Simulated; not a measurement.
Results of a calculation; reference values are marked as such.
Correlation energies from several functionals, in hartree. Species: Co4+ [Ar] 3d5; Sn3+ [Kr] 4d10 5s1; Lr+ [Rn] 5f14 7s2; Li [He] 2s1. Level of theory: non-relativistic Kohn-Sham, PBE, spin-polarised, spherical densities, point nucleus (a radial shooting solver on a logarithmic mesh with Libxc functionals). Every spin shell is full or empty, so the densities are truly spherical. Functionals are evaluated on that one density, not self-consistently.

functional,Co4+,Sn3+,Lr+,Li
PW92,-2.0648,-4.6208,-11.049,-0.15072
VWN5,-2.0752,-4.6414,-11.092,-0.15140
PZ,-2.0524,-4.6185,-11.064,-0.15009
Wigner,-1.1432,-2.5176,-5.5406,-0.10418
Chachiyo,-2.0254,-4.5613,-10.939,-0.14757
PBE,-1.0434,-2.5678,-6.6561,-0.051003
PW91,-1.1431,-2.7775,-7.1183,-0.057132
AM05,-1.8978,-4.3083,-10.468,-0.13163
TPSS,-1.0478,-2.5684,-6.6535,-0.049222
revTPSS,-1.0641,-2.5961,-6.7017,-0.052254
SCAN,-1.0330,-2.5532,-6.7308,-0.045993
r2SCAN,-1.0409,-2.5671,-6.7351,-0.046039
B95,-1.2570,-3.1446,-8.3367,-0.054075

Timing: 4 timed runs behind this took 0.09 to 0.31 s of wall time each, on one thread (processor not recorded).
